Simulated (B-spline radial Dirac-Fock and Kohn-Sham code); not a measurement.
## X-ray lines that fill the M5 vacancy in Db²⁺

System: Db²⁺, [Rn] 5f14 6d2 7s1 (predicted ground configuration).

The run's input, task.json:

```json
{"items": [{
  "Z": 105,
  "q": 2,
  "cfg": [[1, 0, 2], [2, 0, 2], [2, 1, 6], [3, 0, 2], [3, 1, 6], [3, 2, 10], [4, 0, 2], [4, 1, 6], [4, 2, 10], [4, 3, 14], [5, 0, 2], [5, 1, 6], [5, 2, 10], [5, 3, 14], [6, 0, 2], [6, 1, 6], [6, 2, 2], [7, 0, 1]],
  "A": 268,
  "rrms": 5.9599,
  "do": ["binding", "quiet", "decay"],
  "holes": ["K", "L1", "L2", "L3", "M1", "M2", "M3", "M4", "M5", "N1", "N2", "N3", "N4", "N5", "N6", "N7"]
}]}
```

Run with: `python xray_run.py task.json out`

The computed values come from a radial finite-basis atomic code: a relativistic independent-particle model: LDA orbitals of the hole state, radiative multipoles to third order, Auger rates from the Coulomb interaction with a continuum orbital, Dirac-Fock energies.

```csv
line,multipole,energy (eV),width (meV),share (%)
M5-N3,E1,3520.4,9.59,2.41
M5-N6,E1,4402.9,16.6,4.16
M5-N7,E1,4426.8,325,81.5
M5-O3,E1,4808.6,2.44,0.613
M5-P3,E1,5122.9,0.399,0.100
M5-O6,E1,5129.7,2.18,0.546
M5-O7,E1,5133.0,42.5,10.7
```

The listed lines hold 100.0 % of the radiative rate. The radiative width is 0.398 eV in the length form and 0.400 eV in the velocity form; the two differ because the transition energies are not eigenvalue differences of the potential that gave the orbitals.
